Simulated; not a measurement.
Reactions of C2H10AlNSi, SMILES `[CH3][AlH][NH][SiH2]C`.

Gas-phase electronic energies from the program, PBE0-D4/def2-TZVP geometries. CCSD(T)/CBS adds triple-zeta CCSD(T) − MP2 to the extrapolated MP2 energy (def2 sets, frozen cores). This one scheme is used for every species. Elements past krypton have def2 core potentials. For Te outer-core shells are correlated without core-valence functions, which leaves a few kJ/mol of doubt a bond. Each species was taken in one conformer, which may not be the lowest. Close contacts that the SMILES don't draw, and that count in the energies: H···Al 1.98 Å in `[CH3][AlH][SiH2]S[SiH3]`; S···Al 2.50 Å in `[CH3][AlH][CH2]S`.

**Question.** Order these by ΔE at CCSD(T)/CBS, lowest first. (Estimate.)
A. `[CH3][AlH][NH][SiH2]C` + H₂Te → `[CH3][AlH][TeH]` + `C[SiH2]N`
B. `[CH3][AlH][NH][SiH2]C` + `[CH2]1[AlH][SiH2]1` → `[CH3][Al]1[CH2][SiH2]1` + `C[SiH2][NH][AlH2]`
C. `[CH3][AlH][NH][SiH2]C` + `BC[SiH2]S[SiH3]` → `[CH3][AlH][SiH2]S[SiH3]` + `BCN[SiH2]C`
D. `[CH3][AlH][NH][SiH2]C` + `BN` → `[CH3][AlH][BH]N` + `C[SiH2]N`
E. `[CH3][AlH][NH][SiH2]C` + `OC1BC1` → `[CH3][AlH][C]1(O)BC1` + `C[SiH2]N`
F. `[CH3][AlH][NH][SiH2]C` + `O[SiH3]` → `[CH3][AlH][O][SiH3]` + `C[SiH2]N`
G. `[CH3][AlH][NH][SiH2]C` + `[SiH3]CS` → `[CH3][AlH][CH2]S` + `C[SiH2]N[SiH3]`
H. `[CH3][AlH][NH][SiH2]C` + `N=C=O` → `[CH3][AlH][N]=C=O` + `C[SiH2]N`

**Answer.** F (-56.0 kJ/mol), H (-42.6 kJ/mol), A (-18.9 kJ/mol), B (-3.1 kJ/mol), G (+31.2 kJ/mol), E (+93.9 kJ/mol), D (+150.0 kJ/mol), C (+192.6 kJ/mol).

Largest T1 diagnostic: 0.018, for `N=C=O`.

Wall times of runs on species here (3 to 15 atoms): PBE0-D4/def2-TZVP relaxation (21 runs), 1.4 s to 4.6 min each; PBE0-D4/def2-TZVP vibrational analysis (17 runs), 1.5 s to 4.4 min each. They ran on 2 to 4 threads of various Arm Neoverse and Intel Xeon processors (where recorded). Some hosts were shared, so the times are rough. The program was a development build.
